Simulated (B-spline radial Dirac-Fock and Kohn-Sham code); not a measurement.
## Pu⁴⁺: eigenvalues, ΔSCF and the reference

System: plutonium as Pu⁴⁺ in the configuration [Rn] 5f2 6d2 (an excited configuration).

The density-functional columns are spherical, spin-unpolarised Dirac-Kohn-Sham results without Breit or QED terms: −ε is minus the orbital energy of the initial state and ΔSCF the difference of two total energies. The reference in the last column comes from relaxed Dirac-Fock hole states (ΔSCF) with Breit and QED corrections and a finite nucleus. All numbers are from a radial finite-basis atomic code, in eV; a selection of levels is shown. For the 1s level of heavy atoms much of the gap between ΔSCF and the reference is the Breit and QED part, -794.1 eV here; for other levels the error of the functional can be larger.

| level | PBE −ε | PBE ΔSCF | Dirac-Fock |
| --- | --- | --- | --- |
| K (1s) | 121924.0 | 122727.3 | 121843.8 |
| L1 (2s) | 23003.9 | 23159.6 | 23177.3 |
| L2 (2p1/2) | 22226.9 | 22431.7 | 22330.2 |
| L3 (2p3/2) | 17966.4 | 18123.3 | 18120.2 |
| M1 (3s) | 5889.4 | 5938.1 | 6006.5 |
| M2 (3p1/2) | 5529.6 | 5582.6 | 5623.2 |
| M3 (3p3/2) | 4542.4 | 4587.6 | 4639.4 |
| M4 (3d3/2) | 3966.8 | 4021.4 | 4039.4 |
| M5 (3d5/2) | 3768.9 | 3820.9 | 3844.8 |
| N1 (4s) | 1560.3 | 1583.2 | 1631.9 |
| N2 (4p1/2) | 1395.9 | 1419.0 | 1457.5 |
| N3 (4p3/2) | 1135.7 | 1156.6 | 1195.8 |
| N4 (4d3/2) | 872.5 | 893.6 | 918.2 |
| N5 (4d5/2) | 825.0 | 845.5 | 870.4 |
| N6 (4f5/2) | 478.9 | 500.4 | 503.2 |
| N7 (4f7/2) | 466.3 | 487.5 | 490.9 |
| O1 (5s) | 391.6 | 404.0 | 421.1 |
| O2 (5p1/2) | 326.3 | 338.4 | 349.8 |
| O3 (5p3/2) | 262.5 | 273.7 | 286.4 |
| O4 (5d3/2) | 165.9 | 176.3 | 177.8 |
| O5 (5d5/2) | 156.2 | 166.4 | 168.1 |
| O6,7 (5f) | 51.37 | 59.56 | 57.39 |
| P1 (6s) | 96.13 | 103.4 | 106.4 |
| P2 (6p1/2) | 75.55 | 82.41 | 81.85 |
| P3 (6p3/2) | 63.07 | 69.36 | 68.93 |
| P4,5 (6d) | 36.75 | 41.83 | 40.61 |

Values without a named source are computed, but for edge energies of neutral atoms, which are taken from tables.
